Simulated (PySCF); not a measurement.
## Ra⁷⁰⁺: ionisation energy

Ra⁷⁰⁺ [Ar] (1S) → Ra⁷¹⁺ [Ne] 3s2 3p5 (2P), as a difference of total energies. Computed with PySCF 2.14 in an uncontracted even-tempered set (17 s from 23 bohr⁻², ratio 2.5; 13 p from 30 bohr⁻², ratio 2.5; 4 d from 120 bohr⁻², ratio 2.7; 4 f from 180 bohr⁻², ratio 2.7), with scalar relativity by spin-free X2C-1e. Correlated levels: outer shells: 1s2 frozen; virtual orbitals above 40 to 60 times the deepest correlated orbital energy dropped. The calculations carry no spin-orbit coupling.

```json
{"method": "UHF", "ionisation energy (eV)": "8981.2"}
{"method": "MP2 (outer shells)", "ionisation energy (eV)": "8982.4"}
{"method": "SCS-MP2 (outer shells)", "ionisation energy (eV)": "8982.3"}
{"method": "CCSD (outer shells)", "ionisation energy (eV)": "8982.4"}
{"method": "CCSD(T) (outer shells)", "ionisation energy (eV)": "8982.4"}
```

A first-order spin-orbit estimate (lowest level to lowest level, LS coupling) adds -242.8 eV.

Breit and QED terms and the two-electron picture change are absent.

For comparison: 8730 ± 60 eV (theoretical estimate listed by NIST; NIST Atomic Spectra Database, ionization energies).
